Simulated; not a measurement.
Reactions of `FB(F)C1CC1`.

Computed with an electronic-structure code on PBE0-D4/def2-TZVP structures; ΔE is electronic, products minus reactants. CCSD(T)/CBS adds triple-zeta CCSD(T) − MP2 to the extrapolated MP2 energy (def2 sets, frozen cores). This one scheme is used for every species. DFT in def2-TZVPP. For Br outer-core shells are correlated without core-valence functions, which leaves a few kJ/mol of doubt a bond. Scalar relativity is left out up to krypton. Each species was taken in one conformer, which may not be the lowest.

| reaction | CCSD(T)/CBS(def2) (kJ/mol) |
| --- | --- |
| `FB(F)C1CC1` + `C=CC(C)Cl` → `CC(Cl)B(F)F` + `C=CC1CC1` | 27 |
| `FB(F)C1CC1` + HBr → `FB(F)Br` + `C1CC1` | ? |
| `FB(F)C1CC1` + `FCC(F)(F)F` → `FB(F)C(F)(F)F` + `FCC1CC1` | ? |
| `FB(F)C1CC1` + `FC1CO1` → `FB(F)C1CO1` + `FC1CC1` | 52 |
| `FB(F)C1CC1` + `C[SiH2]CF` → `C[SiH2]CB(F)F` + `FC1CC1` | -25 |
| `FB(F)C1CC1` + `N=C=O` → `O=C=NB(F)F` + `C1CC1` | -64 |
| `FB(F)C1CC1` + `[SiH3]OP` → `FB(F)OP` + `[SiH3]C1CC1` | -1 |
| `FB(F)C1CC1` + CH₃SH → `CSB(F)F` + `C1CC1` | -35 |
| `FB(F)C1CC1` + H₂S → `FB(F)S` + `C1CC1` | -29 |
| `FB(F)C1CC1` + `OC1CC1` → `OB(F)F` + `C1CC1C1CC1` | ? |

(1) Fill in the missing values. (Best estimate.)

Largest T1 diagnostic: 0.018, for `N=C=O`.

Results:

(1) Computed: `FB(F)C1CC1` + HBr → `FB(F)Br` + `C1CC1`: -33.5 kJ/mol; `FB(F)C1CC1` + `FCC(F)(F)F` → `FB(F)C(F)(F)F` + `FCC1CC1`: +55.3 kJ/mol; `FB(F)C1CC1` + `OC1CC1` → `OB(F)F` + `C1CC1C1CC1`: -155.2 kJ/mol.

Wall-clock times of runs on species here (2 to 16 atoms): PBE0-D4/def2-TZVPP single point (27 runs), 0.25 to 5.5 s each on 2 to 4 threads, plus one NVIDIA H100 GPU for 2 of the runs; PBE0-D4/def2-TZVP vibrational analysis (25 runs), 2.9 s to 3.2 min each on 2 to 4 threads, plus one NVIDIA H100 GPU for 2 of the runs. They ran on various AMD EPYC, Arm Neoverse and Intel Xeon processors (where recorded). Some hosts and some GPUs were shared with other jobs. The program was a development build.
